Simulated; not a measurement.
The program was given this input:
Input:
```yaml
crystal:
  periodic: [false, false, false]
  atoms:
    - {symbol: B, position_ang: [-0.00000000, -0.00000000, -1.16598762]}
    - {symbol: Cl, position_ang: [0.00000000, 0.00000000, 0.34293754]}
basis:
  gaussian:
    orbitals: 6-311+G_2d_p_.json
hamiltonian:
  xc: hf
total_charge: 1
magnetization: {spin_polarized: true, initial_magnetization: 1}
```
The basis file holds 6-311+G(2d,p) in the JSON format of the Basis Set Exchange.

### Question
What does this run give for the <S^2>, number of basis functions, total energy?

### Answer

| Item | Result |
|---|---|
| <S^2> | 0.762 |
| number of basis functions | 62 |
| total energy | -483.8158 Eh |
